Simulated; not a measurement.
C3H5FOSi can be A, `O[SiH]1CC=C1F`, or B, `C#C[SiH](F)OC`.

Program: an electronic-structure code. Geometries: PBE0-D4/def2-TZVP. ΔE: electronic, gas phase. CCSD(T)/CBS adds triple-zeta CCSD(T) − MP2 to the extrapolated MP2 energy (def2 sets, frozen cores). DFT in def2-TZVPP. B3LYP here is the variant with VWN-RPA as its local correlation; programs differ in this. Each species was taken in one conformer, which may not be the lowest.

A:

Z-matrix (Å, degrees):
```
Si
C 1 1.894
C 1 2.340 2 40.3
O 1 1.640 2 121.3 3 121.7
C 1 1.860 2 75.1 3 3.5
H 1 1.481 2 116.7 3 -109.3
H 2 1.093 1 116.2 3 -114.4
H 2 1.093 1 117.3 3 115.1
H 3 1.088 2 126.0 1 173.4
H 4 0.959 1 117.8 2 -50.2
F 5 1.330 1 140.6 2 -178.4
```

B:

```xyz
11

C     1.2163    0.2664   -2.3023
C     0.3079    0.3929   -1.5194
Si   -1.0853    0.5357   -0.3549
F    -1.0801    2.0374    0.1764
O    -0.9175   -0.5114    0.8656
C     0.2530   -0.7363    1.6251
H     2.0190    0.1605   -2.9962
H    -2.3840    0.2714   -0.9897
H     1.1365   -0.8062    0.9830
H     0.4026    0.0675    2.3510
H     0.1314   -1.6779    2.1614
```

Task: Which isomer does CCSD(T)/CBS put lower? Give the gap. (Estimate.)

Result: The calculation gave: B, by 121.7 kJ/mol.

Task: Give E(B) − E(A) in kJ/mol with B2PLYP, HF/def2-TZVPP, MP2/def2-TZVPP, r2SCAN-D4, B3LYP, B3LYP-D4, CCSD/def2-TZVPP. (An estimate is asked.)

Result: Computed: B2PLYP -127.1, HF/def2-TZVPP -153.9, MP2/def2-TZVPP -126.2, r2SCAN-D4 -98.0, B3LYP -120.2, B3LYP-D4 -118.3, CCSD/def2-TZVPP -125.0. None reverses the order clearly.

Largest T1 diagnostic: 0.012.

In def2-TZVPP, CCSD(T) changes the Hartree–Fock value by +33.4 kJ/mol (the triples alone add +4.5 kJ/mol) and MP2 changes it by +27.7 kJ/mol.

Wall times of runs on species here (11 atoms): PBE0-D4/def2-TZVPP single point (2 runs), 3.5 s each; r2SCAN-D4/def2-TZVPP single point (2 runs), 5.5 to 6 s each; B3LYP-D4/def2-TZVPP single point (2 runs), 5.5 to 6.5 s each; PBE0-D4/def2-TZVP relaxation (2 runs), 35 to 39 s each; PBE0-D4/def2-TZVP vibrational analysis, 3.2 min; CCSD(T)/def2-TZVPP single point (2 runs), 4.4 to 4.5 min each. They ran on 4 threads of Arm Neoverse V1. The hosts were shared, so the times are rough. The program was a development build.
